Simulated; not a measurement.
Reactions of ClFH2O2Si, SMILES `O[Si](O)(F)Cl`.

Calculated with an electronic-structure code (gas phase, PBE0-D4/def2-TZVP geometries, no zero-point term in ΔE). CBS: MP2 limit from def2 TZ/QZ plus the TZ coupled-cluster correction, frozen cores. This one scheme is used for every species. DFT in def2-TZVPP. def2 core potentials past Kr. For Br, Ga, Ge, Sn outer-core shells are correlated without core-valence functions, which leaves a few kJ/mol of doubt a bond. Scalar relativity is left out up to krypton. Each species was taken in one conformer, which may not be the lowest.

| reaction | PBE0-D4 (kcal/mol) |
| --- | --- |
| `O[Si](O)(F)Cl` + `C=NCF` → `C=N[Si](O)(F)Cl` + `OCF` | 19.4 |
| `O[Si](O)(F)Cl` + `F[SiH](Cl)[SiH2][SiH3]` → `O[Si](O)(Cl)[SiH](F)Cl` + `F[SiH2][SiH3]` | 11.8 |
| `O[Si](O)(F)Cl` + `[CH3][GeH2][F]` → `O[Si](O)(F)F` + `[CH3][GeH2][Cl]` | -16.1 |
| `O[Si](O)(F)Cl` + `O=CC[SiH3]` → `O[Si](F)([SiH3])Cl` + `O=CCO` | 41.6 |
| `O[Si](O)(F)Cl` + `[NH2][Al]([Cl])[Br]` → `O[Si](O)(Cl)Cl` + `[NH2][Al]([F])[Br]` | 7.4 |
| `O[Si](O)(F)Cl` + H₂O → `O[Si](O)(O)F` + HCl | -2.5 |
| `O[Si](O)(F)Cl` + `C[NH][SnH2][O]C` → `CN[Si](O)(F)Cl` + `C[O][SnH2][OH]` | 3.2 |
| `O[Si](O)(F)Cl` + `[NH2][Ga]([F])[F]` → `N[Si](O)(O)F` + `[F][Ga]([F])[Cl]` | -8.6 |
| `O[Si](O)(F)Cl` + `O[SiH3]` → `O[Si](O)(F)O[SiH3]` + HCl | -7.0 |
| `O[Si](O)(F)Cl` + `Br[SiH]1BC1` → `O[Si](F)(Cl)Br` + `O[SiH]1BC1` | 10.9 |

(1) Give the CCSD(T)/CBS values in the same order. (An estimate is asked.)

Largest T1 diagnostic: 0.014, for `O=CC[SiH3]`.

Answers

(1) Computed: 20.5, 11.8, -17.2, 46.8, 7.9, -3.4, 4.0, -7.6, -9.0, 10.7 kcal/mol.

Wall-clock times of runs on species here (2 to 14 atoms): PBE0-D4/def2-TZVPP single point (30 runs), 0.2 to 7.5 s each on 2 to 4 threads, plus one NVIDIA H100 GPU for 2 of the runs; PBE0-D4/def2-TZVP vibrational analysis (24 runs), 0.8 s to 4.9 min each on 2 to 4 threads. They ran on various AMD EPYC, Arm Neoverse and Intel Xeon processors (where recorded). Some hosts and some GPUs were shared, so the times are rough. The program was a development build.
